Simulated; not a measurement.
Input (RI-MP2/def2-TZVPPD):
A basis named .json is the Basis Set Exchange file of that set.

Input:
```yaml
crystal:
  periodic: [false, false, false]
  atoms:
    - {symbol: Pb, position_ang: [-0.00000000, -0.00000000, -0.20489551]}
    - {symbol: F, position_ang: [0.00000000, 0.00000000, 1.86682576]}
basis:
  gaussian:
    orbitals: def2-TZVPPD.json
    fitting: {mean_field: def2-universal-jkfit, correlation: def2-TZVPPD-RIFIT.json}
total_charge: -1
magnetization: {spin_polarized: true, initial_magnetization: 2}
correlation: {method: mp2, electrons: outside_noble_gas}
```

End of the output:

```
integrals: 0.03 GiB planned
328 factors; integrals over basis functions are off by at most 1.6e0 eV
292 factors; integrals over basis functions are off by at most 5.4e-1 eV
mean field: 0.17 GiB planned
mean field evaluation 1: about -7924.7357 eV, gradient 2.9e1 eV
mean field evaluation 2: about -7926.5509 eV, gradient 2.8e1 eV
mean field evaluation 4: about -7928.6186 eV, gradient 1.6e0 eV
mean field evaluation 8: about -7928.6772 eV, gradient 7.0e-4 eV
mean field -7928.67719044 eV, -291.3735124983 hartree, gradient 1.5e-6 eV, S^2 2.015120; 0 other end points of the search recorded, 0 dependent functions left out
10 core orbitals not correlated, not the lowest: weight in the atoms' cores, before any rotation towards them, 0.963 or more for the frozen orbitals, at most 0.026 for the correlated occupied ones
reference -7928.67719044 eV, -291.3735124983 hartree; 7, 5 occupied and 79, 81 virtual orbitals, 292 factors
second order -8.84052405 eV of doubles, -0.00000000 eV of singles
Total energy: -7937.51771449 eV, -291.6983957649 hartree
```
